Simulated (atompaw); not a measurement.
protactinium: PAW (atompaw) pseudisation with PBEsol, scalar-relativistic reference atom.

protactinium (Pa), PAW, made with atompaw 4.2.0.5 (PBEsol, scalar-relativistic). Core [Xe] 4f14 5d10, reference 5f2 6s2 6p6 6d1.5 7s1.5 7p0. Waves: 6s (bound): rc 1.95 bohr; 7s (bound): rc 3.00 bohr; 6p (bound): rc 2.20 bohr; 7p (bound, empty): rc 3.00 bohr; 6d (bound): rc 3.00 bohr; 6d channel at 3.4 Ry: rc 3.00 bohr; 5f (bound): rc 3.00 bohr; 5f channel at 1.05 Ry: rc 2.00 bohr. Local part: bessel scheme, radius 2.80 bohr. Core correction: smooth core density matched at 2.70 bohr. Augmentation charge: besselshape compensation charge, radius 2.80 bohr; PAW radius 3.00 bohr; waves and projectors: custom polynom2 7 10 vanderbiltortho.

All-electron outer shells of the reference configuration (PBEsol, scalar-relativistic, ld1.x):

| shell | level (eV) | outermost node (bohr) | outermost maximum (bohr) |
| --- | --- | --- | --- |
| 5p | -196.42 | 0.41 | 0.71 |
| 5d | -92.64 | 0.43 | 0.82 |
| 6s | -45.29 | 0.80 | 1.39 |
| 6p | -22.01 | 0.91 | 1.65 |
| 7s | -4.02 | 1.80 | 3.58 |
| 6d | -2.15 | 1.10 | 2.49 |
| 5f | -1.96 | 0.45 | 1.11 |
| 7p | -1.07 | 2.27 | 5.09 |

Task: Estimate the cutoffs (Ry, on a coarse ladder) from which the occupation-weighted sum of valence levels, in a spherical-Bessel basis at the reference potential, stays within 10 and 1 mRy of its value at 400 Ry.

Result: 18 Ry and 40 Ry.

Task: What does a ghost test show?

Result: No extra level below or beside the all-electron valence levels (s, p, d, f tested).

Task: Is the overlap operator S = 1 + Σ q|β⟩⟨β| positive definite (Bessel basis up to 400 Ry)?

Result: Yes: its lowest eigenvalue is 0.35 (s channel).

The atompaw run behind this took 21 s of wall time on one thread (processor not recorded).
